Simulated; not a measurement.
A set of 12 reactions (redistribution), with CCSD(T)/CBS values in kJ/mol:

```json
{"reaction": "`NC[SiH2][SiH2]Cl` + `B[SiH2]OC[SiH3]` → `B[SiH2][SiH2][SiH2]Cl` + `NCOC[SiH3]`", "ΔE": "80.4"}
{"reaction": "`CN[SiH](N)S` + `C[O][Zn][CH3]` → `CN[SiH](C)S` + `C[O][Zn][NH2]`", "ΔE": "45.3"}
{"reaction": "`COB(Cl)Cl` + `[CH3][SbH][SiH3]` → `CB(Cl)Cl` + `C[O][SbH][SiH3]`", "ΔE": "108.3"}
{"reaction": "`[NH2][AlH][CH2]Cl` + `[F][Ga]([SH])[SeH]` → `Cl[CH2][AlH][SeH]` + `[NH2][Ga]([F])[SH]`", "ΔE": "33.5"}
{"reaction": "`FBC(F)Cl` + `CBOC(C)=O` → `CC(=O)OBF` + `CBC(F)Cl`", "ΔE": "-15.9"}
{"reaction": "`N#[C][Ge]([F])([F])[C]#N` + `[CH3][InH2]` → `[CH3][Ge]([F])([F])[C]#N` + `N#[C][InH2]`", "ΔE": "-99.5"}
{"reaction": "`[GeH3][SiH2][GeH2][GeH3]` + `[SiH3][SiH2][SiH2][GeH3]` → `[SiH3][SiH2][SiH2][GeH2][SiH2][GeH3]` + `[GeH3][GeH3]`", "ΔE": "-3.3"}
{"reaction": "`C[Si](C)([SiH3])Cl` + `C#[C][GeH2][OH]` → `C#C[Si](C)(C)Cl` + `[OH][GeH2][SiH3]`", "ΔE": "-38.7"}
{"reaction": "`BC[SiH2]CC` + `Cl[SiH2][SbH2]` → `BC[SiH2]Cl` + `CC[SiH2][SbH2]`", "ΔE": "-6.0"}
{"reaction": "`F[BH][GaH][F]` + `O=CN[SiH3]` → `FBN[SiH3]` + `O=[CH][GaH][F]`", "ΔE": "-86.6"}
{"reaction": "`B[SiH](F)[SeH]` + `[OH][SnH2][F]` → `F[SiH](F)[SeH]` + `[BH2][SnH2][OH]`", "ΔE": "-75.6"}
{"reaction": "`C[CH2][Al]([CH2]C)[CH2]C` + `N[SiH3]` → `C[CH2][AlH][CH2]C` + `CC[SiH2]N`", "ΔE": "-6.9"}
```

Gas-phase electronic energies from the program, PBE0-D4/def2-TZVP geometries. CBS: MP2 limit from def2 TZ/QZ plus the TZ coupled-cluster correction, frozen cores. This one scheme is used for every species. Functionals use def2-TZVPP. B3LYP here is the variant with VWN-RPA as its local correlation; programs differ in this. def2 core potentials past Kr. For Ga, Ge, In, Sb, Se, Sn outer-core shells are correlated without core-valence functions, which leaves a few kJ/mol of doubt a bond. Scalar relativity is left out up to krypton. One conformer a species, not always the lowest. Close contacts that the SMILES don't draw, and that count in the energies: Cl···B 2.10 Å in `B[SiH2][SiH2][SiH2]Cl`; Cl···Al 2.70 Å in `[NH2][AlH][CH2]Cl`; Cl···B 2.39 Å in `CBC(F)Cl`; Se···B 2.25 Å in `B[SiH](F)[SeH]`.

Q: Give the mean, mean absolute and largest difference (level minus CCSD(T)/CBS, kJ/mol) for: PBE-D4, ωB97X-V, ωB97M-V, PBE, r2SCAN, B3LYP, SCS-MP2/def2-TZVPP, CCSD(T)/def2-TZVPP, HF/def2-QZVPP, MP2/def2-QZVPP, SCS-MP2/def2-QZVPP, HF/CBS(def2), MP2/CBS(def2), CCSD/CBS(def2). (Best estimate.)

A: the program gave:
```csv
level,mean,mean absolute,largest
PBE-D4,1.8,10.6,-43.2
ωB97X-V,0.9,2.7,8.0
ωB97M-V,0.8,2.6,7.1
PBE,2.8,10.2,41.0
r2SCAN,1.8,6.3,21.5
B3LYP,3.2,4.8,11.7
SCS-MP2/def2-TZVPP,1.7,3.9,14.7
CCSD(T)/def2-TZVPP,0.9,2.2,5.2
HF/def2-QZVPP,1.7,14.7,71.2
MP2/def2-QZVPP,0.7,1.6,4.4
SCS-MP2/def2-QZVPP,1.2,3.2,17.5
HF/CBS(def2),1.7,14.6,71.5
MP2/CBS(def2),0.3,1.6,3.0
CCSD/CBS(def2),0.0,2.7,12.9
```

The largest T1 diagnostic in the set is 0.016, for `C[O][Zn][NH2]` (customary mark 0.02).

CCSD(T)/CBS is a level of theory with its own doubt, and the functionals carry their triple-zeta basis error, so these figures describe this set and don't rank the functionals.

Wall-clock times of runs on species here (5 to 22 atoms): PBE-D4/def2-TZVPP single point (48 runs), 0.65 to 5.5 s each on 2 to 8 threads, plus one NVIDIA H100 GPU for 5 of the runs; wB97X-V/def2-TZVPP single point (48 runs), 1.8 to 13 s each on 2 to 8 threads, plus one NVIDIA H100 GPU for 5 of the runs; wB97M-V/def2-TZVPP single point (48 runs), 2.3 to 27 s each on 2 to 8 threads, plus one NVIDIA H100 GPU for 5 of the runs; MP2/def2-QZVPP single point (42 runs), 3.7 to 49 s each on 2 to 8 threads, plus one NVIDIA H100 GPU for 5 of the runs; CCSD(T)/def2-QZVPP single point (4 runs), 6.5 to 49 s each on 2 to 4 threads, plus one NVIDIA H100 GPU for 3 of the runs; PBE0-D4/def2-TZVP vibrational analysis (35 runs), 15 s to 5.2 min each on 2 to 8 threads, plus one NVIDIA H100 GPU for 3 of the runs. They ran on various AMD EPYC, Arm Neoverse and Intel Xeon processors (where recorded). Some hosts and some GPUs were shared with other jobs. The program was a development build.
